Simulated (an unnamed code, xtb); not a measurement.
PBE against CCSD(T) for AlHF, multiplicity 2. Each level is taken at its own relaxed geometries (xtb for GFN2-xTB; the unnamed code for the rest; where no basis is named, def2-TZVP; correlated levels with the program's default frozen cores; DFT functionals carry a dispersion term only where D3 is named; B3LYP without a tag has the VWN-RPA local term).

The structure compared is the lowest at CCSD(T) among those that both levels reach and that pass the checks made (modes over 15 cm⁻¹, clear bonding, no singlet with degenerate open orbitals and, where defined, T1 under 0.022 for singlets or 0.03 for open shells and <S²> within 0.1 of the pure value). Its geometry at PBE:

```xyz
3

Al     0.0000    -0.5223     0.0474
H      0.0000     0.4213     1.3672
F      0.0000     0.2967    -1.4146
```
Charge 0, spin multiplicity 2.

| quantity | GFN2-xTB | B3LYP/6-31G* | HF/6-31G* | HF | PBE | r2SCAN0 | CCSD(T) |
|---|---|---|---|---|---|---|---|
| mean Al–H bond (Å) | 1.573 | 1.619 | 1.599 | 1.588 | 1.622 | 1.600 | … |
| mean F–Al bond (Å) | 1.654 | 1.663 | 1.645 | 1.634 | 1.676 | 1.646 | … |
| highest mode (cm⁻¹) | 1611 | 1762 | 1924 | 1916 | 1721 | 1826 | … |
| harmonic zero-point energy (kcal/mol) | 3.93 | 4.57 | 4.95 | 4.89 | 4.35 | 4.65 | … |

**Question.** Estimate the withheld CCSD(T) values from the levels shown.

**Answer.** 
- mean Al–H bond (Å), CCSD(T): 1.600
- mean F–Al bond (Å), CCSD(T): 1.658
- highest mode (cm⁻¹), CCSD(T): 1829
- harmonic zero-point energy (kcal/mol), CCSD(T): 4.63

PBE − CCSD(T): mean Al–H bond (Å) +0.022; mean F–Al bond (Å) +0.018; highest mode (cm⁻¹) -109; harmonic zero-point energy (kcal/mol) -0.29.

The ab initio and DFT runs are unrestricted. Only some starts were tried; other isomers or loose complexes may lie lower. Modes are matched by rank, not by symmetry. 

CCSD(T) is a level with limits of its own, so these are differences from it and not errors. Differences are taken before rounding.
Like structures have the same bonds, angles within 12° and torsions within 30°; open shells and d-metal species must also agree within 0.045 Å and 12 % in the top mode, and such a diatomic may not be both longer by over 0.015 Å and stiffer by over 3 % at one level, to screen out the grossest mismatches of electronic state.
GFN2-xTB: This xTB method has no spin polarisation; the multiplicity only sets the occupations.
Bonds are judged by distance (1.2 times the sum of covalent radii, 1.32 for bridging hydrogen, 1.5 where pieces are held stiffly; atoms across a flat four-ring of two O, N, S or halogen bridges, and doubly bridged s-block atoms, are not joined).
